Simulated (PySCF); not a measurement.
## Two-component Hartree-Fock for Bk⁶⁶⁺ (berkelium, charge +66)

Start: [Ar] 3d10 4s2 4p1; 4p1/2 filled at m_j = +1/2. Calculated with PySCF 2.14 in an even-tempered Gaussian basis (15 s from 13 bohr⁻², ratio 2.8; 14 p from 17 bohr⁻², ratio 2.8; 8 d from 29 bohr⁻², ratio 2.8; 4 f from 66 bohr⁻², ratio 3): generalised Hartree-Fock with the X2C-1e Hamiltonian and a Gaussian nucleus; one run each with spin-orbit coupling (SO) switched off, then screened by Boettger's factors.

```
spinor shell  electrons  ε, spin-free (eV)  ε, screened SO (eV)  weight of nominal j (screened SO)  rms radius, screened SO (bohr)
       1s1/2          2          -136738.1            -136624.1                              1.000                          0.0140
       2s1/2          2           -29689.0             -29651.4                              1.000                          0.0569
       2p1/2          2           -25046.0             -28787.3                              1.000                          0.0474
       2p3/2          4           -25046.0             -23768.6                              1.000                          0.0576
       3s1/2          2           -10616.6             -10603.2                              1.000                           0.144
       3p1/2          2            -9311.8             -10226.3                              1.000                           0.136
       3p3/2          4            -9311.8              -8986.4                              1.000                           0.154
       3d3/2          4            -8285.7              -8428.7                              1.000                           0.133
       3d5/2          6            -8285.7              -8181.2                              1.000                           0.137
       4s1/2          2            -5162.9              -5159.0                              1.000                           0.297
       4p1/2          1            -4716.7              -5025.5                              1.000                           0.285
```

```csv
quantity,spin-free,screened SO
E (hartree),-28138.44683,-28267.04439
M_J,1/2,1/2
⟨J²⟩,1.140,0.750
⟨L²⟩,2.001,2.179
⟨S²⟩,0.750,0.929
```

Each row is a mean over spinors that exchange with the open shell spreads, by up to 11.154 eV (3p1/2).

Breit and QED terms are absent; they matter most for the inner s and p1/2 levels.

Densities and radii are taken from the X2C orbitals without a picture-change correction, which distorts them close to the nucleus.

Without spin-orbit coupling the j labels of p, d and f shells carry no meaning; the spin-free column gives the mean over the occupied spinors of each nl shell, and its ⟨J²⟩ belongs to a mixture of degenerate components.
